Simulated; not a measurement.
All-electron atom: the curium ion Cm+ in [Rn] 5f7 7s2. Method: Dirac Kohn-Sham, PBE, spin-unpolarised, spherical densities, finite nucleus; open shells fill j = l - 1/2 first; Fermi nuclear charge, rms radius 5.8153 fm; computed with a radial shooting solver on a logarithmic mesh with Libxc functionals.

X-ray form factor f0, the Fourier transform of the density (f0(0) = 95):

sin(theta)/lambda (1/angstrom),f0 (electrons)
0.05,93.621
0.1,90.138
0.15,85.720
0.2,81.087
0.25,76.512
0.3,72.129
0.4,64.287
0.5,57.800
0.6,52.419
0.8,43.898
1,37.425
1.25,31.176
1.5,26.176
2,18.993

Cost: the calculation behind this needed 0.28 s on one thread (processor not recorded).
